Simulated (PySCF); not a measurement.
H$_{7}$Si$_{3}$, charge +1, singlet, at a GFN2-xTB geometry (a state made from the parent by changing its charge). Base run: PBE0/6-31+G* in PySCF.

Here is a job for PySCF.
```python
from pyscf import gto, scf, dft, solvent

mol = gto.Mole()
mol.atom = '''
    Si    1.989652    0.486910   -0.284262
    Si    0.026378   -0.829056   -0.198338
    Si   -1.953330    0.310562    0.471202
    H     3.426378    0.234465   -0.095968
    H     2.006874    1.918073   -0.611303
    H     0.075318   -1.358542   -1.575963
    H     0.507266   -1.933027    0.656961
    H    -3.044697   -0.656169    0.461430
    H    -2.160630    1.397302   -0.484503
    H    -1.688316    0.840077    1.808915
'''
mol.basis = '6-31+g*'
mol.charge = 1
mol.spin = 0
mol.verbose = 4
mol.build()

mf = dft.RKS(mol)
mf.xc = 'pbe0'
mf.kernel()
```

Variants of this job, named by their change:

```tsv
change	ΔE vs base (kJ/mol)	HOMO-LUMO gap (eV)
base	0.00	4.33
model = IEF-PCM; solvent = toluene; vdw_scale = 1.0	-161.6	4.69
model = C-PCM; solvent = toluene	-130.6	4.61
model = IEF-PCM; solvent = toluene; vdw_scale = 1.4	-111.7	4.50
model = ddCOSMO; solvent = toluene	-139.9	4.66
model = COSMO; solvent = toluene	-107.7	4.56
model = IEF-PCM; solvent = toluene; lebedev_order = 11	-131.8	4.57
model = IEF-PCM; solvent = tetrahydrofuran	-196.0	4.76
model = IEF-PCM; solvent = toluene; r_probe = 0.5	-107.6	4.49
model = IEF-PCM; solvent = toluene; vdw_scale = 1.1	-143.3	4.63
model = IEF-PCM; solvent = toluene; lebedev_order = 41	-129.7	4.58
model = SS(V)PE; solvent = toluene	-124.9	4.58
```

The base is the gas phase, so ΔE is the electrostatic part of solvation at a fixed geometry, without cavity and dispersion terms.
